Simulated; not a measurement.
Molecule: 1-iodocyclopenta-1,3-diene, C5H5I (charge 0, singlet). SMILES: C1C=CCC=1I
Geometry from a B3LYP-D3(BJ)/def2-TZVP optimisation:
```
C
C 1 1.3429
H 2 1.0793 1 126.48
C 2 1.4652 3 125.18 1 -180.00
C 4 1.3437 2 109.76 3 180.00
H 5 1.0793 4 126.96 2 -180.00
H 4 1.0807 5 126.26 6 0.00
C 1 1.5016 2 110.19 3 -180.00
H 8 1.0949 1 111.65 2 -120.50
H 8 1.0949 9 106.43 1 122.07
I 1 2.0820 2 127.04 3 0.00
```
Charge 0, spin multiplicity 1.

Property: vertical ionisation energy (to the doublet state of charge +1; each state is the SCF solution reached for its spin; for the singlet the Hartree-Fock reference is unstable and T1 is 0.012), in eV. Correlated levels leave the core frozen unless marked. UHF or UKS for open shells. Spin-orbit coupling is left out. Frozen are the shells of the preceding noble gas and the d and f shells that filled before the atom's block. Past Kr the def2 sets carry scalar-relativistic core potentials. CBS(X,Y): correlation extrapolated as X^-3; Hartree-Fock from the larger set. [CCSD(T)-MP2]/basis is that difference in the basis named.

```tsv
level	program	vertical ionisation energy (eV)	minus last row
HF/def2-SVPD	unnamed code	7.25	-1.24
HF/def2-TZVPPD	unnamed code	7.15	-1.34
HF/def2-QZVPPD	unnamed code	7.15	-1.34
SVWN5/def2-TZVPD	unnamed code	8.19	-0.30
PBE/def2-TZVPD	unnamed code	7.95	-0.54
r2SCAN/def2-TZVPD	unnamed code	7.98	-0.51
BHLYP/def2-TZVPD	unnamed code	8.03	-0.46
CAM-B3LYP/def2-TZVPD	unnamed code	8.22	-0.27
wB97X-V/def2-TZVPD	unnamed code	8.27	-0.22
B2PLYP/def2-TZVPD	unnamed code	8.17	-0.32
MP2/def2-TZVPPD	unnamed code	8.74	0.25
RI-MP2/def2-TZVPPD	unnamed code	8.74	0.25
RI-MP2/def2-QZVPPD	unnamed code	8.80	0.31
RI-MP2/CBS(def2-TZVPPD,def2-QZVPPD)	unnamed code	8.85	0.36
SCS-MP2/def2-SVPD	unnamed code	8.63	0.14
SCS-MP2/def2-TZVPPD	unnamed code	8.69	0.20
CCSD/def2-TZVPPD	unnamed code	8.31	-0.18
CCSD(T)/def2-SVPD	unnamed code	8.32	-0.17
CCSD(T)/def2-TZVPPD	unnamed code	8.37	-0.12
RI-MP2/CBS(def2-TZVPPD,def2-QZVPPD)+[CCSD(T)-MP2]/def2-SVPD	unnamed code	8.51	0.02
RI-MP2/CBS(def2-TZVPPD,def2-QZVPPD)+[CCSD(T)-MP2]/def2-TZVPPD	unnamed code	8.49	0.00
```
